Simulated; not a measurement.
Consider the ligand exchange at a B–C bond: `OB(O)c1ccc[nH]1` + silanol → `OB(O)O[SiH3]` + pyrrole.

Program: an electronic-structure code. Geometries: PBE0-D4/def2-TZVP. ΔE: electronic, gas phase. CCSD(T)/CBS adds triple-zeta CCSD(T) − MP2 to the extrapolated MP2 energy (def2 sets, frozen cores). Functionals use def2-TZVPP. One conformer a species, not always the lowest.

Is it downhill or uphill in electronic energy at CCSD(T)/CBS, and by how much? (An estimate is asked.)

Computed: Downhill: ΔE = -86.7 kJ/mol.

What do these levels give: r2SCAN-D4, ωB97X-V, B2PLYP, SCS-MP2/def2-TZVPP, CCSD/def2-TZVPP, CCSD/CBS(def2)? (Estimate.)

The program gave: r2SCAN-D4 -84.4, ωB97X-V -88.2, B2PLYP -88.3, SCS-MP2/def2-TZVPP -87.3, CCSD/def2-TZVPP -91.7, CCSD/CBS(def2) -91.0 kJ/mol.

Largest T1 diagnostic among the species: 0.012.

From PBE to PBE0 (25 % exact exchange), in def2-TZVPP and without D4, ΔE moves by −6.5 kJ/mol. In def2-TZVPP, CCSD(T) changes the Hartree–Fock value by +22.2 kJ/mol (the triples alone add +4.2 kJ/mol) and MP2 changes it by +27.0 kJ/mol.

Wall times of runs on species here: PBE0-D4/def2-TZVP vibrational analysis (3 runs), 22 s to 1.9 min each. They ran on 2 to 4 threads of Arm Neoverse V1 (where recorded). Some shared hosts; development build.
